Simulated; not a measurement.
Dispersion coefficients C6 (hartree bohr^6) between ground-configuration atoms and ions, from the Casimir-Polder integral (3/pi) of alpha_A(iw) alpha_B(iw). Calculated with a radial shooting solver on a logarithmic mesh with Libxc functionals: scalar-relativistic Kohn-Sham, PBE, spin-polarised, spherical densities, finite nucleus; open shells are filled with parallel spins first (spin-orbit coupling, left out, can overturn this in heavy ions); Fermi nuclear charge, rms radius of each element as measured or else 0.836 A^(1/3) + 0.57 fm. Response by self-consistent Sternheimer equations with the Hartree and adiabatic LDA kernel, the relativistic mass of each level held fixed and spin-orbit coupling left out. For heavy and open-shell atoms this level of theory can miss by tens of per cent.

\begin{tabular}{lrrrrrrrr}
C6 & Co2+ & Ra & Fr3+ & Th2+ & Cf+ & I+ & Mn & Al2+ \\ \hline
Co2+ & 11.09 &  &  &  &  &  &  &  \\
Ra & 149.6 & 4497 &  &  &  &  &  &  \\
Fr3+ & 30.09 & 421.7 & 82.52 &  &  &  &  &  \\
Th2+ & 43.92 & 761.8 & 121.5 & 188.0 &  &  &  &  \\
Cf+ & 62.48 & 1365 & 174.1 & 285.4 & 468.1 &  &  &  \\
I+ & 42.30 & 712.0 & 117.9 & 181.0 & 273.6 & 177.4 &  &  \\
Mn & 64.48 & 1667 & 182.0 & 313.6 & 540.7 & 300.5 & 646.2 &  \\
Al2+ & 15.88 & 358.2 & 44.75 & 74.15 & 123.0 & 72.16 & 143.8 & 32.96 \\
\end{tabular}

Static polarisabilities (bohr^3): Co2+ ([Ar] 3d7) 3.875, Ra ([Rn] 7s2) 231.7, Fr3+ ([Hg] 6p4) 10.91, Th2+ ([Rn] 5f1 6d1) 36.86, Cf+ ([Rn] 5f10 7s1) 52.20, I+ ([Kr] 4d10 5s2 5p4) 20.49, Mn ([Ar] 3d5 4s2) 68.99, Al2+ ([Ne] 3s1) 12.66. The combination rule 2 Ca Cb / ((alpha_b/alpha_a) Ca + (alpha_a/alpha_b) Cb) gives 1362 for Ra-Cf+, against 1365 from the integral.

Timing: 8 timed runs behind this took 0.3 to 2.3 s of wall time each (median 1.4 s), on one thread (processor not recorded).
